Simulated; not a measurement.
A set of 12 reactions (atomization), with CCSD(T)/CBS values in kJ/mol:

| reaction | ΔE |
| --- | --- |
| `[OH][GeH2][SH]` → Ge• + 4 H• + O• + S• | 2114.7 |
| `[OH][Cu-][P+](F)(F)F` → Cu• + 3 F• + H• + O• + P• | 2444.9 |
| `ClC[SiH2]Cl` → C• + 2 Cl• + 4 H• + Si• | 2599.3 |
| `OB[Si](F)([SiH3])Cl` → B• + Cl• + F• + 5 H• + O• + 2 Si• | 3876.0 |
| `CSB(C)Br` → B• + Br• + 2 C• + 6 H• + S• | 4079.6 |
| `C[N]1C[SiH2][GaH]1` → 2 C• + Ga• + 8 H• + N• + Si• | 4392.7 |
| `CC=C=C=N` → 4 C• + 5 H• + N• | 4258.2 |
| `CC(C)[CH2][Ge]([F])([F])[CH2]C(C)C` → 8 C• + 2 F• + Ge• + 18 H• | 11551.2 |
| `C[SiH](F)[GeH3]` → C• + F• + Ge• + 7 H• + Si• | 3666.2 |
| `N[Si]1(Cl)CO1` → C• + Cl• + 4 H• + N• + O• + Si• | 3373.2 |
| `C=[N][GeH2][NH2]` → C• + Ge• + 6 H• + 2 N• | 3385.1 |
| `[CH3][GeH]([SH])[Cl]` → C• + Cl• + Ge• + 5 H• + S• | 2906.7 |

Gas-phase electronic energies from the program, PBE0-D4/def2-TZVP geometries. CCSD(T)/CBS is the MP2 limit (def2-TZVPP, def2-QZVPP) plus CCSD(T) − MP2 in def2-TZVPP, frozen cores. This one scheme is used for every species, atoms too. DFT in def2-TZVPP. B3LYP here is the variant with VWN-RPA as its local correlation; programs differ in this. Open shells (•) are unrestricted, without spin–orbit coupling. Spin–orbit coupling would lower the free atoms: a little for B, C, Cl, F, O, S, Si; clearly for Br, Ga, Ge. Bonds to Br, Cu, Ga, Ge are less sure, by a few kJ/mol each and by 10 to 20 or more in all where they break to atoms, as the def2 sets lack core-valence functions. Scalar relativity is left out up to krypton. Each species was taken in one conformer, which may not be the lowest.

Q: Give the mean, mean absolute and largest difference (level minus CCSD(T)/CBS, kJ/mol) for: PBE-D4, PBE0-D4, B3LYP-D4, ωB97X-V, PBE, r2SCAN, B3LYP, HF/def2-TZVPP, MP2/def2-TZVPP, SCS-MP2/def2-TZVPP, CCSD/def2-TZVPP, CCSD(T)/def2-TZVPP, HF/def2-QZVPP, MP2/CBS(def2). (Best estimate.)

A: Computed: 
| level | mean | mean absolute | largest |
| --- | --- | --- | --- |
| PBE-D4 | 68.5 | 72.8 | 214.8 |
| PBE0-D4 | -5.1 | 33.0 | 84.2 |
| B3LYP-D4 | -16.5 | 26.7 | -56.3 |
| ωB97X-V | 10.2 | 11.4 | 21.3 |
| PBE | 43.1 | 54.1 | 199.3 |
| r2SCAN | 3.6 | 14.6 | 48.7 |
| B3LYP | -57.4 | 62.6 | -150.8 |
| HF/def2-TZVPP | -1128.5 | 1128.5 | -2863.8 |
| MP2/def2-TZVPP | -38.5 | 46.4 | -84.5 |
| SCS-MP2/def2-TZVPP | -61.7 | 61.7 | -151.7 |
| CCSD/def2-TZVPP | -170.8 | 170.8 | -378.9 |
| CCSD(T)/def2-TZVPP | -106.2 | 106.2 | -233.9 |
| HF/def2-QZVPP | -1122.7 | 1122.7 | -2855.2 |
| MP2/CBS(def2) | 67.7 | 67.7 | 166.9 |

The largest T1 diagnostic in the set is 0.024, for `[OH][Cu-][P+](F)(F)F` (customary mark 0.02).

CCSD(T)/CBS is a level of theory with its own doubt, and the functionals carry their triple-zeta basis error, so these figures describe this set and don't rank the functionals.

Wall times of runs on species here (7 to 29 atoms): PBE-D4/def2-TZVPP single point (12 runs), 1.8 to 5.5 s each on 2 to 11 threads, plus one NVIDIA H100 GPU for 2 of the runs; B3LYP-D4/def2-TZVPP single point (12 runs), 1.9 to 11 s each on 2 to 11 threads, plus one NVIDIA H100 GPU for 2 of the runs; PBE0-D4/def2-TZVP relaxation (12 runs), 8 s to 1.7 min each on 2 to 11 threads, plus one NVIDIA H100 GPU for 3 of the runs; PBE0-D4/def2-TZVP vibrational analysis (6 runs), 33 s to 4 min each on 2 to 4 threads, plus one NVIDIA H100 GPU for one of the runs. They ran on various AMD EPYC, Arm Neoverse and Intel Xeon processors. The hosts and some GPUs were shared with other jobs. The program was a development build.
